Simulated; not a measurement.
`FB(F)[SeH]` + `C[SiH](N)O` → `OB(F)F` + `C[SiH](N)[SeH]`  (redistribution)

Computed with an electronic-structure code on PBE0-D4/def2-TZVP structures; ΔE is electronic, products minus reactants. CBS: MP2 limit from def2 TZ/QZ plus the TZ coupled-cluster correction, frozen cores. This one scheme is used for every species. Functionals use def2-TZVPP. For Se outer-core shells are correlated without core-valence functions, which leaves a few kJ/mol of doubt a bond. Scalar relativity is left out up to krypton. Each species was taken in one conformer, which may not be the lowest.

`FB(F)[SeH]`:

Z-matrix (Å, degrees):
```
B
F 1 1.317
Se 1 1.941 2 119.0
F 1 1.317 2 118.4 3 -180.0
H 3 1.467 1 93.2 2 180.0
```

`C[SiH](N)O`:

Cartesian coordinates in Å:
```
C 1.366 -0.215 -0.467
Si -0.471 -0.333 -0.191
N -0.993 1.214 0.338
O -0.892 -1.476 0.922
H 1.772 -1.194 -0.732
H 1.600 0.474 -1.284
H 1.884 0.133 0.431
H -1.153 -0.823 -1.417
H -1.970 1.443 0.418
H -0.439 2.032 0.145
H -0.703 -1.254 1.836
```

`OB(F)F`:

Cartesian coordinates in Å:
```
O -0.743 0.602 -0.346
B 0.090 -0.256 0.271
F -0.331 -0.921 1.328
F 1.332 -0.463 -0.148
H -0.348 1.038 -1.105
```

`C[SiH](N)[SeH]`:

Z-matrix (Å, degrees):
```
C
Si 1 1.861
H 1 1.092 2 110.8
H 1 1.094 2 110.9 3 -120.7
H 1 1.092 2 110.3 3 119.8
N 2 1.711 1 107.8 3 58.5
Se 2 2.289 1 113.7 3 -57.5
H 2 1.492 1 109.2 3 -174.6
H 6 1.006 2 121.6 1 -176.4
H 6 1.006 2 121.0 1 30.7
H 7 1.468 2 92.9 1 -96.7
```

```tsv
level	ΔE (kJ/mol)
r2SCAN-D4	-37.1
ωB97M-V	-38.0
```

Question: What does CCSD(T)/CBS give? (Best estimate.)

Answer: The calculation gave: -38.0 kJ/mol. The listed levels differ from it by 0.9, 0.0 kJ/mol.

Largest T1 diagnostic among the species: 0.012.

In def2-TZVPP, CCSD(T) changes the Hartree–Fock value by +7.7 kJ/mol (the triples alone add +1.1 kJ/mol) and MP2 changes it by +7.0 kJ/mol. From PBE to PBE0 (25 % exact exchange), in def2-TZVPP and without D4, ΔE moves by −4.6 kJ/mol. The D4 term adds −3.4 kJ/mol with B3LYP and −2.0 kJ/mol with PBE0; it sums over pairs of atoms, weighted by their polarisabilities, and B3LYP, whose exchange is more repulsive, gets the larger term.

B3LYP here is the variant with VWN-RPA as its local correlation; programs differ in this.

CCSD(T)/CBS has its own doubt, a few kJ/mol and more with outer-core shells, so smaller differences from it don't rank the levels.

Wall-clock times of runs on species here (5 to 11 atoms): PBE0-D4/def2-TZVPP single point (4 runs), 0.75 to 3.5 s each; B97M-V/def2-TZVPP single point (3 runs), 1.9 to 11 s each; r2SCAN-D4/def2-TZVPP single point (4 runs), 1.4 to 6 s each; PBE0-D4/def2-TZVP relaxation (4 runs), 7 to 35 s each; PBE0-D4/def2-TZVP vibrational analysis (3 runs), 20 s to 2.5 min each; CCSD(T)/def2-TZVPP single point (4 runs), 7 s to 2.7 min each. They ran on 2 to 4 threads of Arm Neoverse V2 or Intel Xeon Platinum 8259CL (where recorded). Some hosts were shared, so the times are rough. The program was a development build.
